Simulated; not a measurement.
Re+, 74 electrons, occupied as [Xe] 4f14 5d5 6s1.

Calculated with a radial shooting solver on a logarithmic mesh with Libxc functionals: non-relativistic Kohn-Sham, BLYP, spin-unpolarised, spherical densities, point nucleus; relativity is left out, which matters for an element this heavy.

Energy parts (eV):
| part | energy |
|---|---|
| total | -429629.89 |
| kinetic | 429535.43 |
| electron-nucleus | -1022522.05 |
| Hartree | 171904.73 |
| exchange-correlation | -8548.01 |

Orbitals (lengths in bohr, moments of r in powers of bohr; <r^-3> diverges for s and p1/2):
orbital  occ.  eigenvalue (eV)  <r^-3>      <r^2>
1s          2        -65577.96       -  0.0005450
2s          2        -10819.85       -   0.008521
2p          6        -10378.56   14810   0.006297
3s          2        -2489.069       -    0.05329
3p          6        -2283.721    3177    0.04924
3d         10        -1900.654   561.4    0.03822
4s          2        -510.1797       -     0.2610
4p          6        -423.8239   727.8     0.2701
4d         10        -266.1327   111.7     0.2919
4f         14         -59.1832   21.97     0.3923
5s          2         -76.8617       -      1.451
5p          6         -51.3686   108.6      1.780
5d          5         -13.8802   8.354      3.880
6s          1         -11.0308       -      11.30

The highest occupied level is 6s at -11.031 eV. The density falls to 0.001 e/bohr^3 at r = 4.33 bohr. Summed over all electrons, <r^2> = 55.68 bohr^2, which gives a Langevin (diamagnetic) susceptibility term of -44.1 x 10^-6 cm^3/mol. Virial ratio -V/T = 2.00022.

Cost: the run behind this took 0.14 s (wall time) on one thread (processor not recorded).
